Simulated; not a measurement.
Reaction (hydrogenolysis of the Si–O bond): `CCO[SiH2]C` + H₂ → `C[SiH3]` + `CCO`

Program: an electronic-structure code. Geometries: PBE0-D4/def2-TZVP. ΔE: electronic, gas phase. CCSD(T)/CBS is the MP2 limit (def2-TZVPP, def2-QZVPP) plus CCSD(T) − MP2 in def2-TZVPP, frozen cores. This one scheme is used for every species. Functionals use def2-TZVPP. B3LYP here is the variant with VWN-RPA as its local correlation; programs differ in this. HSE06 is defined as in plane-wave codes. Each species was taken in one conformer, which may not be the lowest.

`CCO[SiH2]C`:

```xyz
15

C    -2.130    1.422    0.170
C    -1.290    0.429   -0.595
O    -0.107    0.159    0.129
Si    1.037   -0.899   -0.399
C     2.395   -0.929    0.866
H    -3.050    1.644   -0.376
H    -2.396    1.021    1.150
H    -1.581    2.353    0.318
H    -1.039    0.831   -1.586
H    -1.853   -0.501   -0.754
H     0.432   -2.252   -0.575
H     1.551   -0.467   -1.732
H     2.011   -1.251    1.837
H     2.837    0.062    0.983
H     3.183   -1.623    0.563
```

H₂:

Z-matrix (Å, degrees):
```
H
H 1 0.746
```

`C[SiH3]`:

Z-matrix (Å, degrees):
```
C
Si 1 1.871
H 1 1.092 2 110.8
H 1 1.092 2 110.8 3 -120.0
H 1 1.092 2 110.8 3 120.0
H 2 1.488 1 110.7 3 -179.9
H 2 1.488 1 110.7 3 -59.9
H 2 1.488 1 110.7 3 60.1
```

`CCO`:

Z-matrix (Å, degrees):
```
C
C 1 1.513
H 1 1.092 2 110.6
H 1 1.093 2 110.8 3 120.4
H 1 1.095 2 111.1 3 -120.1
O 2 1.413 1 112.9 3 56.8
H 2 1.099 1 110.2 3 -178.8
H 2 1.093 1 110.3 3 -60.9
H 6 0.961 2 108.2 1 58.8
```

(1) Is it downhill or uphill in electronic energy at CCSD(T)/CBS, and by how much? (An estimate is asked.)

(2) What do these levels give: PBE0-D4, r2SCANh-D4, HSE06-D4, B2PLYP, revPBE, BLYP, B3LYP, CAM-B3LYP, RPA@PBE/def2-TZVPP, CCSD(T)/def2-SVP, HF/def2-QZVPP, MP2/def2-QZVPP? (An estimate is asked.)

Largest T1 diagnostic among the species: 0.010.

Results:

(1) The calculation gave: Uphill: ΔE = +77.7 kJ/mol.

(2) Computed: PBE0-D4 68.7, r2SCANh-D4 77.9, HSE06-D4 68.3, B2PLYP 74.1, revPBE 57.4, BLYP 65.5, B3LYP 67.3, CAM-B3LYP 71.4, RPA@PBE/def2-TZVPP 72.6, CCSD(T)/def2-SVP 59.8, HF/def2-QZVPP 68.2, MP2/def2-QZVPP 84.8 kJ/mol.

From BLYP to BHLYP (50 % exact exchange), in def2-TZVPP and without D4, ΔE moves by +4.7 kJ/mol. The D4 term adds +10.5 kJ/mol with B3LYP and +6.1 kJ/mol with PBE0; it sums over pairs of atoms, weighted by their polarisabilities, and B3LYP, whose exchange is more repulsive, gets the larger term. Leaving LDA and LC-ωPBE aside and taking each functional with its dispersion term where it has one, the values, not all of them listed here, spread over 10.5 kJ/mol, from HSE06-D4 to BHLYP-D4. LDA lies +8.3 kJ/mol from PBE without D4.

Wall-clock times of runs on species here (2 to 15 atoms): CCSD(T)/def2-QZVPP single point, 0.15 s on 2 threads; PBE0-D4/def2-TZVPP single point (4 runs), 0.05 to 3.2 s each on 2 to 4 threads; LC-wPBE/def2-TZVPP single point (2 runs), 0.75 to 2.8 s each on 4 threads; r2SCANh-D4/def2-TZVPP single point (4 runs), 0.2 to 5 s each on 2 to 4 threads; CCSD(T)/def2-TZVPP single point (4 runs), 0.1 s to 9.2 min each on 2 to 4 threads; PBE0-D4/def2-TZVP vibrational analysis (4 runs), 0.15 s to 3.4 min each on 2 to 4 threads. They ran on AMD EPYC 7B13 or Arm Neoverse V2 (where recorded). Some hosts were shared with other jobs. The program was a development build.
